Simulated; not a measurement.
Harmonic frequencies (cm⁻¹) at PBE0-D4/def2-TZVP from the program: 45, 90, 93, 156, 213, 282, 362, 489, 608, 747, 786, 803, 825, 889, 938, 948, 1153, 1182, 1205, 1215, 1480, 1495, 1498, 2216, 2276, 2595, 2697, 3022, 3088, 3131.

Each molecule was computed in one conformer, which needn't be the lowest.

Which molecule is it?
A. `CSB[SiH2]O`
B. `OBCS[SiH3]`
C. `BS[SiH2]OC`
D. `C[SiH]([AlH2])[GaH2]`

C.

Wall times of runs on species here: PBE0-D4/def2-TZVP vibrational analysis (4 runs), 2.5 to 5.7 min each. They ran on 4 threads of various Arm Neoverse and Intel Xeon processors. Shared hosts; development build.
